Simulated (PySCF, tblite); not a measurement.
C₅H₈BrGeN.
Z-matrix (Å and degrees, GFN2-xTB geometry), rows numbered from 1:
```
N 
C   1  1.2506
C   2  1.5013  1  128.72
C   3  1.5464  2  111.23  1   137.01
Ge  4  2.0019  3   91.19  2   100.08
C   3  1.5162  2  107.01  1  -114.56
C   6  1.3181  3  127.40  2    80.44
Br  7  1.8957  6  120.67  3   179.64
H   1  1.0202  2  115.41  3    -1.31
H   2  1.0894  1  116.75  3  -178.47
H   3  1.0948  2  110.04  1     9.32
H   4  1.0890  3  111.04  2  -144.68
H   4  1.0881  3  113.34  2   -23.05
H   5  1.5055  4  120.71  3   121.93
H   5  1.5055  4  118.05  3   -99.47
H   7  1.0809  6  125.92  3    -0.45
```

Jobs on this species (16 atoms, 112 electrons) with PySCF (density fitting) and tblite. Hardware of each: one thread of an Arm Neoverse N1, no GPU, on a shared host. Other jobs ran on the host; a repeat could differ by tens of per cent or more.

```csv
level and settings,work,basis functions,SCF cycles,wall time
PBE0/pcSseg-1,"shieldings, ring-centre shieldings, charges and field gradients",224,?,?
GFN2-xTB,L-BFGS relaxation,–,–,–
GFN2-xTB,Hessian by finite differences,–,–,–
```

Q: Fill in the missing figures.

A: 
- PBE0/pcSseg-1; shieldings, ring-centre shieldings, charges and field gradients: 96 s, 12 SCF cycles
